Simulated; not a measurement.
Results at the PBE0-D4/def2-TZVP geometry: HOMO–LUMO gap (B3LYP/def2-TZVPP) 5.05 eV; HOMO energy (PBE0/def2-TZVPP) -6.08 eV; HOMO–LUMO gap (PBE/def2-TZVPP) 3.65 eV.

Each molecule was computed in one conformer, which needn't be the lowest.

Question: Which molecule gave them?
A. `C[Te]C=N`
B. `O=C([SiH3])C(F)F`
C. `C=C[SiH2]C(=O)S`
D. `NC1=N[SiH]1[SiH3]`

Answer: A. The others give `NC1=N[SiH]1[SiH3]`: 5.42, -6.51, 3.87; `O=C([SiH3])C(F)F`: 5.05, -7.62, 2.87; `C=C[SiH2]C(=O)S`: 5.30, -7.15, 3.41.

B3LYP here is the variant with VWN-RPA as its local correlation; programs differ in this.

Wall-clock time of a run on species here: PBE0-D4/def2-TZVP vibrational analysis, 3.1 min. It ran on 4 threads (processor not recorded). Development build of the program.
